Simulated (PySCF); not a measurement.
Values are calculated unless marked as measured or tabulated.
# CH9GeOSi2

CH9GeOSi2 is a small molecule (built as: C site whose three back bonds go to SiH3, SiH3, OGeH3), neutral, doublet. The structure, one conformer, was relaxed in the gas phase by PBE0-D3(BJ)/def2-SVP. No frequency run checks that it is a minimum.

SMILES: [SiH3][C]([SiH3])[O][GeH3]

```xyz
14

C     0.419   -0.255    0.058
Si    0.662    1.485   -0.585
Si    1.814   -1.428    0.487
O    -0.795   -0.839    0.202
Ge   -2.414   -0.037    0.085
H     0.399    1.617   -2.057
H    -0.280    2.434    0.099
H     2.070    1.894   -0.313
H     3.119   -0.711    0.349
H     1.818   -2.620   -0.420
H     1.670   -1.929    1.890
H    -2.441    0.786   -1.214
H    -2.604    0.849    1.326
H    -3.379   -1.224    0.055
```
(Å; atoms numbered from 1)

EPR values by unrestricted B3LYP, IGLO-III on C O Si, def2-TZVP-core on Ge, pcH-1 on H (-core: s and p functions uncontracted, three tight s functions added).

(1) Predict g and the largest hyperfine couplings. Where does the spin sit?

(2) How do the isotropic couplings move with BHandHLYP?

Results:

(1) g = 2.0019, 2.0027, 2.0048. The spin sits on C1 (78 %, bonded to 1 O + 2 Si) by Mulliken populations.
```
atom  isotope  isotropic (MHz)  dipolar, principal values (MHz)
  C1      13C             59.5              -61.0, -59.4, 120.4
  H6       1H             76.2                  -2.9, -1.6, 4.5
  O4      17O            -19.1                -60.7, 29.4, 31.3
 H10       1H             52.1                  -2.7, -2.0, 4.7
 H11       1H             46.9                  -2.7, -2.1, 4.8
 Si2     29Si             40.4                  -1.6, -0.8, 2.4
```

(2) C1 59.5 to 84.6 MHz, H6 76.2 to 72.2 MHz, O4 -19.1 to -29.9 MHz, H10 52.1 to 49.5 MHz.

Hyperfine couplings lack scalar relativity, which matters from Cu on.

Run times: of two timed runs behind this (inputs of 14 atoms), the shorter needed 2.4 min of wall time and the longer 2.7 min, on one thread of Intel Xeon Platinum 8488C. The hosts were shared with other jobs.
